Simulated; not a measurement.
At5+, 80 electrons, occupied as [Kr] 4d10 4f14 5s2 5p5 5d10 6s2 6p1 (not the ground configuration).

All-electron calculation, scalar-relativistic Kohn-Sham, r2SCAN, spin-polarised, spherical densities, finite nucleus; open shells are filled with parallel spins first (spin-orbit coupling, left out, can overturn this in heavy ions); meta-GGA in the generalised Kohn-Sham scheme; Fermi nuclear charge, rms radius 5.5391 fm. Program: a radial shooting solver on a logarithmic mesh with Libxc functionals.

Energy parts (hartree):
part                       energy
total                 -22852.9113
kinetic                26092.7200
electron-nucleus      -57059.6642
Hartree                 8523.2884
exchange-correlation    -409.2554

Orbitals (lengths in bohr, moments of r in powers of bohr; r(max) is where P^2 peaks):
orbital  occ.  eigenvalue (hartree)       <r^4>      <r>      <r^2>    r(max)
1s up       1             -3529.408   2.957e-07  0.01529  0.0003253  0.009301
1s down     1             -3529.395   2.957e-07  0.01529  0.0003253  0.009301
2s up       1             -643.0550  0.00004199  0.06430   0.004909   0.05431
2s down     1             -643.0518  0.00004199  0.06430   0.004909   0.05431
2p up       3             -547.3552  0.00003574  0.05883   0.004237   0.04555
2p down     3             -547.3470  0.00003574  0.05883   0.004237   0.04555
3s up       1             -159.2096    0.001493   0.1658    0.03146    0.1531
3s down     1             -159.2052    0.001493   0.1658    0.03146    0.1531
3p up       3             -131.9473    0.001697   0.1684    0.03291    0.1540
3p down     3             -131.9414    0.001697   0.1684    0.03291    0.1540
3d up       5             -105.3140    0.001307   0.1529    0.02733    0.1258
3d down     5             -105.3071    0.001307   0.1529    0.02733    0.1258
4s up       1             -39.63126     0.03173   0.3631     0.1487    0.3433
4s down     1             -39.61893     0.03172   0.3631     0.1487    0.3434
4p up       3             -30.66419     0.04286   0.3879     0.1709    0.3633
4p down     3             -30.65259     0.04281   0.3879     0.1708    0.3633
4d up       5             -20.61687     0.05634   0.4060     0.1900    0.3682
4d down     5             -20.60363     0.05617   0.4059     0.1898    0.3683
4f up       7              -9.64497     0.08008   0.4172     0.2064    0.3282
4f down     7              -9.62905     0.07955   0.4167     0.2058    0.3282
5s up       1              -9.34039      0.6777   0.7865     0.6915    0.7355
5s down     1              -9.27243      0.6807   0.7870     0.6927    0.7350
5p up       3              -6.72622       1.128   0.8863     0.8821    0.8159
5p down     2              -6.66416       1.136   0.8878     0.8853    0.8163
5d up       5              -3.74834       2.731    1.080      1.328    0.9495
5d down     5              -3.69874       2.724    1.081      1.329    0.9516
6s up       1              -2.69270       16.04    1.746      3.388     1.622
6s down     1              -2.63273       15.53    1.731      3.331     1.612
6p up       1              -2.03265       29.74    2.038      4.612     1.893
6p down     0              -1.95896       29.22    2.026      4.565     1.885

The highest occupied level is 6p up at -55.311 eV. Spin moment in Bohr magnetons: 2. The electron density at the nucleus is 3.806e+06 e/bohr^3 (large components only). The density falls to 0.001 e/bohr^3 at r = 3.32 bohr. Summed over all electrons, <r^2> = 37.09 bohr^2, which gives a Langevin (diamagnetic) susceptibility term of -29.4 x 10^-6 cm^3/mol. The spin density at the nucleus is -18.32 e/bohr^3 (1s -7.57, 2s 3.15, 3s 5.56, 4s 7.14, 5s -1.87, 6s -24.72).

The calculation behind this took 0.26 s (wall time) on one thread (processor not recorded).
